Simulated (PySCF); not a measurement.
Intended: C6H13, charge +1, singlet, at a GFN2-xTB geometry (a state made from the parent by changing its charge), HF/6-31G run with PySCF.

The PySCF input:
```python
from pyscf import gto, scf

mol = gto.Mole()
mol.atom = '''
C     4.33773470   -0.79724994    1.66469586
C     2.92317138   -0.23835193   -0.58091852
C     0.83353414    1.43014898   -0.71487111
C    -1.70443156   -0.27230177   -0.84723533
C    -3.84706567    1.49265621   -1.56496101
C    -2.16208929   -1.52796705    1.68406326
H     3.58954231    0.07847953    3.36700671
H     4.63013539   -2.83156918    1.90577767
H     6.27632835   -0.10864669    1.35503946
H     3.43154845   -1.26784445   -2.28437821
H     0.64805516    2.68216329    0.90706072
H     0.78606584    2.46142962   -2.49888229
H    -1.43740890   -1.68830636   -2.32393229
H    -5.58565316    0.39550562   -1.65368240
H    -4.10183493    2.97485250   -0.16631223
H    -3.55744498    2.35301017   -3.40641334
H    -2.30426314   -0.14191036    3.19425681
H    -3.95457090   -2.53381698    1.60134804
H    -0.70562186   -2.89495367    2.15847226
'''
mol.basis = '6-31g'
mol.charge = 1
mol.spin = 0
mol.verbose = 4
mol.build()

mf = scf.RHF(mol)
mf.kernel()
```

The log (banner, timings and long lists left out):

```
PySCF version 2.14.0

[INPUT] verbose = 4
[INPUT] num. atoms = 19
[INPUT] num. electrons = 48
[INPUT] charge = 1
[INPUT] spin (= nelec alpha-beta = 2S) = 0
[INPUT] symmetry False subgroup None
[INPUT] Mole.unit = angstrom
[INPUT] Symbol           X                Y                Z      unit          X                Y                Z       unit  Magmom
[...]
nuclear repulsion = 132.037365651405
number of shells = 56
number of NR pGTOs = 184
number of NR cGTOs = 80
basis = 6-31g
ecp = {}

******** <class 'pyscf.scf.hf.RHF'> ********
method = RHF
initial guess = minao
damping factor = 0
level_shift factor = 0
DIIS = <class 'pyscf.scf.diis.CDIIS'>
diis_start_cycle = 1
diis_space = 8
diis_damp = 0
SCF conv_tol = 1e-09
SCF conv_tol_grad = None
SCF max_cycles = 50
direct_scf = True
direct_scf_tol = 1e-13
Set gradient conv threshold to 3.16228e-05
Initial guess from minao.
init E= -228.287889636978
[...]
cycle= 1 E= -230.275195596638  delta_E= -1.99  |g|= 1.34  |ddm|= 3.13
[...]
cycle= 2 E= -223.453399049903  delta_E= 6.82  |g|= 3.78  |ddm|= 4.41
[...]
cycle= 3 E= -230.902262653676  delta_E= -7.45  |g|= 1.29  |ddm|= 3.32
[...]
cycle= 4 E= -231.487362786155  delta_E= -0.585  |g|= 0.192  |ddm|= 1.03
[...]
cycle= 5 E= -231.509807482763  delta_E= -0.0224  |g|= 0.138  |ddm|= 0.368
[...]
cycle= 6 E= -231.517576326293  delta_E= -0.00777  |g|= 0.0882  |ddm|= 0.142
[...]
cycle= 7 E= -231.52279156296  delta_E= -0.00522  |g|= 0.0501  |ddm|= 0.14
[...]
cycle= 8 E= -231.52485615704  delta_E= -0.00206  |g|= 0.025  |ddm|= 0.099
[...]
cycle= 9 E= -231.525532380153  delta_E= -0.000676  |g|= 0.0112  |ddm|= 0.0569
[...]
cycle= 10 E= -231.525851828961  delta_E= -0.000319  |g|= 0.00797  |ddm|= 0.0435
[...]
cycle= 11 E= -231.526063987168  delta_E= -0.000212  |g|= 0.00479  |ddm|= 0.0406
[...]
cycle= 12 E= -231.526192112083  delta_E= -0.000128  |g|= 0.00242  |ddm|= 0.0462
[...]
cycle= 13 E= -231.526215223364  delta_E= -2.31e-05  |g|= 0.00187  |ddm|= 0.0149
[...]
cycle= 14 E= -231.526225020956  delta_E= -9.8e-06  |g|= 0.00126  |ddm|= 0.00748
[...]
cycle= 15 E= -231.526232215552  delta_E= -7.19e-06  |g|= 0.000971  |ddm|= 0.00842
[...]
cycle= 16 E= -231.526234935819  delta_E= -2.72e-06  |g|= 0.000548  |ddm|= 0.0053
[...]
cycle= 17 E= -231.526236028341  delta_E= -1.09e-06  |g|= 0.000282  |ddm|= 0.00405
[...]
cycle= 18 E= -231.526236285546  delta_E= -2.57e-07  |g|= 0.000178  |ddm|= 0.00169
[...]
cycle= 19 E= -231.526236368769  delta_E= -8.32e-08  |g|= 0.00012  |ddm|= 0.000878
[...]
cycle= 20 E= -231.526236397745  delta_E= -2.9e-08  |g|= 6.39e-05  |ddm|= 0.000594
[...]
cycle= 21 E= -231.526236408102  delta_E= -1.04e-08  |g|= 4.15e-05  |ddm|= 0.000305
[...]
cycle= 22 E= -231.52623641077  delta_E= -2.67e-09  |g|= 2.63e-05  |ddm|= 0.000123
[...]
cycle= 23 E= -231.526236412186  delta_E= -1.42e-09  |g|= 2.12e-05  |ddm|= 0.000106
[...]
cycle= 24 E= -231.526236413338  delta_E= -1.15e-09  |g|= 1.33e-05  |ddm|= 0.000128
[...]
cycle= 25 E= -231.526236413697  delta_E= -3.59e-10  |g|= 7.21e-06  |ddm|= 6.17e-05
[...]
Extra cycle  E= -231.526236413772  delta_E= -7.46e-11  |g|= 6.85e-06  |ddm|= 1.67e-05
converged SCF energy = -231.526236413772
```

Problem. Find the mistake and give the fix.

Solution. Coordinates in bohr were typed where the program reads ångström. The run ends without an error, but with the wrong result: -231.52624 Eh against -234.39801 Eh for the correct input (2.87 Eh). Signs: nuclear repulsion 132.04 Eh in place of 249.51 Eh. Mend: convert the coordinates to ångström or declare the unit.
```diff
 mol.atom = '''
-C     4.33773470   -0.79724994    1.66469586
-C     2.92317138   -0.23835193   -0.58091852
-C     0.83353414    1.43014898   -0.71487111
-C    -1.70443156   -0.27230177   -0.84723533
-C    -3.84706567    1.49265621   -1.56496101
-C    -2.16208929   -1.52796705    1.68406326
-H     3.58954231    0.07847953    3.36700671
-H     4.63013539   -2.83156918    1.90577767
-H     6.27632835   -0.10864669    1.35503946
-H     3.43154845   -1.26784445   -2.28437821
-H     0.64805516    2.68216329    0.90706072
-H     0.78606584    2.46142962   -2.49888229
-H    -1.43740890   -1.68830636   -2.32393229
-H    -5.58565316    0.39550562   -1.65368240
-H    -4.10183493    2.97485250   -0.16631223
-H    -3.55744498    2.35301017   -3.40641334
-H    -2.30426314   -0.14191036    3.19425681
-H    -3.95457090   -2.53381698    1.60134804
-H    -0.70562186   -2.89495367    2.15847226
+    C     2.295430   -0.421886    0.880919
+    C     1.546876   -0.126130   -0.307409
+    C     0.441087    0.756802   -0.378294
+    C    -0.901946   -0.144096   -0.448338
+    C    -2.035779    0.789880   -0.828142
+    C    -1.144128   -0.808565    0.891168
+    H     1.899504    0.041530    1.781743
+    H     2.450162   -1.498402    1.008494
+    H     3.321290   -0.057493    0.717056
+    H     1.815897   -0.670914   -1.208841
+    H     0.342936    1.419340    0.479996
+    H     0.415968    1.302532   -1.322352
+    H    -0.760644   -0.893413   -1.229772
+    H    -2.955800    0.209293   -0.875091
+    H    -2.170598    1.574224   -0.088009
+    H    -1.882519    1.245159   -1.802596
+    H    -1.219364   -0.075096    1.690328
+    H    -2.092669   -1.340838    0.847397
+    H    -0.373399   -1.531944    1.142214
 '''
```
